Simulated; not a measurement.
Basis-set extrapolation for C2H7FSi, SMILES `CC[SiH2]F` (PBE0-D4/def2-TZVP geometry, frozen core). Multiplicity 1, RHF reference.

|  | cc-pV(T+d)Z | cc-pV(Q+d)Z |
| --- | --- | --- |
| HF | -468.339300 | -468.358068 |
| MP2 correlation | -0.733494 | -0.788882 |
| CCSD(T) correlation | -0.800384 | -0.851765 |

Energies in hartree. Use E(X) = E(∞) + A·exp(−5.46·√X) for Hartree–Fock and E(X) = E(∞) + B·X^(−3.05) for correlation, with X = 3 and 4.

Question: What is the CCSD(T) energy at the basis-set limit?

Answer: HF limit: -468.358068 + (-0.018768) × 0.30130 = -468.36372. Correlation limit: -0.851765 + (-0.051381) × 0.71189 = -0.88834. Total: -469.25206 hartree, 295.0 kJ/mol below CCSD(T)/cc-pV(T+d)Z.

Wall time of a run on this molecule: PBE0-D4/def2-TZVP vibrational analysis, 1.7 min. It ran on one NVIDIA H100 GPU, with 2 threads of AMD EPYC 7R13. Shared host and GPU; development build.
